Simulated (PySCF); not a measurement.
Gas-phase reaction: GaH3 + C5H6 (cyclopentadiene) → Ga(CH3)3 + 2 C

Computed with PySCF and rigid-rotor harmonic-oscillator thermochemistry at 1 bar. † marks an energy on the PBE0/def2-TZVP geometry and frequencies; other levels use their own. MP2 freezes the core. 6-31G* has spherical d functions here. Open shells (unrestricted): C (multiplicity 3, electronic degeneracy 9); the rest are closed-shell singlets. Spin-orbit splitting is ignored; it lowers the true energy and changes the entropy of C. B3LYP is the form with VWN-RPA correlation. Ga: all electrons, no relativistic terms. Methyl groups turn as free rotors in Ga(CH3)3. GaH3: computed as isolated molecules; such fragments, hydroxides, amides, oligomers or adducts are transient or little studied in the gas. MP2 isn't extrapolated to the basis-set limit; its ΔH°(298 K) is 1162.1 kJ in def2-SVP and 1146.7 kJ in def2-TZVPP. The harmonic model lacks anharmonicity and excited electronic states, which grow with temperature; levels with a mode under 35 cm⁻¹ are left out.

ΔH° and ΔS° at 298 K: B3LYP/6-31G* 1141 kJ, 180 J/K; B3LYP/def2-TZVP† 1137 kJ, 181 J/K; MP2/def2-SVP† 1162 kJ, 181 J/K.

Task: With the heat capacities included, give log10 K (1 bar) at 800, 1000, 1400, 1800, 2500 K from B3LYP/6-31G*, B3LYP/def2-TZVP†, MP2/def2-SVP†.

Result: 
```csv
T (K),B3LYP/6-31G*,B3LYP/def2-TZVP†,MP2/def2-SVP†
800,-64.7,-64.4,-66.0
1000,-49.7,-49.4,-50.7
1400,-32.6,-32.4,-33.3
1800,-23.2,-22.9,-23.7
2500,-13.9,-13.7,-14.2
```
